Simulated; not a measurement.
`[KH]` + `CN(C)[NH][Ga]([CH3])[CH3]` → `C[N](C)[K]` + `[CH3][Ga]([CH3])[NH2]`  (redistribution)

Gas-phase electronic energies from the program, PBE0-D4/def2-TZVP geometries. CBS: MP2 limit from def2 TZ/QZ plus the TZ coupled-cluster correction, frozen cores. Functionals use def2-TZVPP. For Ga, K outer-core shells are correlated without core-valence functions, which leaves a few kJ/mol of doubt a bond. Scalar relativity is left out up to krypton. Each species was taken in one conformer, which may not be the lowest.

CCSD(T)/CBS gives -1.86 eV.

**Question.** Another level gave -1.78 eV. Which?
A. BLYP-D4/def2-TZVPP
B. B2PLYP/def2-TZVPP
C. BHLYP/def2-TZVPP
D. HF/def2-TZVPP

**Answer.** C. BHLYP -1.78, BLYP-D4 -1.62, B2PLYP -1.83, HF/def2-TZVPP -1.70 eV.

Largest T1 diagnostic among the species: 0.017.

At CCSD(T), def2-SVP lies +0.32 eV from the extrapolated value and def2-TZVPP +0.11 eV. Leaving LDA and LC-ωPBE aside and taking each functional with its dispersion term where it has one, the values, not all of them listed here, spread over 0.31 eV, from B2PLYP to B97M-V. LDA lies +0.21 eV from PBE without D4.

CCSD(T)/CBS has its own doubt, a few kJ/mol and more with outer-core shells, so smaller differences from it don't rank the levels.

Wall-clock times of runs on species here (2 to 20 atoms): LC-wPBE/def2-TZVPP single point (2 runs), 1 to 3.2 s each on 2 threads, plus one NVIDIA H100 GPU for one of the runs; PBE0-D4/def2-TZVP vibrational analysis (3 runs), 10 s to 3 min each on 2 to 4 threads. The processor was AMD EPYC 7R13 (where recorded). Some hosts and some GPUs were shared, so the times are rough. The program was a development build.
